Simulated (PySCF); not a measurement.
An unknown gives this computed stick spectrum. Method: TDDFT PBE0/def2-SVPD, vertical, gas phase, core orbitals frozen in the response (PySCF 2.14.0, density-fitted response routines). Geometries: PBE0-D3(BJ)/def2-SVP, one conformer each.

| state | E (eV) | λ (nm) | f |
| --- | --- | --- | --- |
| S1 | 4.88 | 254.1 | 0.518 |
| S2 | 5.06 | 245.0 | 0.0008 |
| S3 | 5.44 | 228.1 | 0.0003 |
| S4 | 5.61 | 221.0 | 0.0010 |
| S5 | 6.06 | 204.6 | 0.0056 |
| S6 | 6.34 | 195.5 | 0.0079 |

Question: Which structure fits?
A. `C#C/C=C\NC=O`
B. `CCOCC#N`
C. `O=Cn1cccc1`

Answer: A. Its S1 lies at 4.88 eV; the nearest of the others has S1 at 4.59 eV. S1 is HOMO→LUMO (95%). Löwdin shares by element: HOMO carbon 56% or more, nitrogen 15% (atoms not listed hold the other 28%); LUMO carbon 64% or more (atoms not listed hold the other 36%). At the same level the other candidates give, for their lowest levels:
- `CCOCC#N`: 6.94 eV (f 0.002); 7.35 eV (f 0.001); 7.65 eV (f 0.014); 7.80 eV (f 0.001); 7.99 eV (f 0.003); HOMO -8.42, LUMO 0.04 eV
- `O=Cn1cccc1`: 4.59 eV (f 0.014); 4.99 eV (f 0.001); 5.72 eV (f 0.257); 6.53 eV (f 0.003); 7.00 eV (f 0.172); T1 3.41 eV; HOMO -6.88, LUMO -1.34 eV

Shape of the structure used: `[CH:1]#[C:2]/[CH:3]=[CH:4]\[NH:5][CH:6]=[O:7]`: C3–C4–N5–C6 -179°, C4–N5–C6–O7 0°.
Triplets come from the Tamm–Dancoff approximation.

Cost: 3 timed runs behind this (TDDFT PBE0/def2-SVPD; inputs of 12 to 13 atoms) took 22 to 96 s of wall time each, on one thread of Intel Xeon Platinum 8488C (where recorded). Some hosts were shared with other jobs.
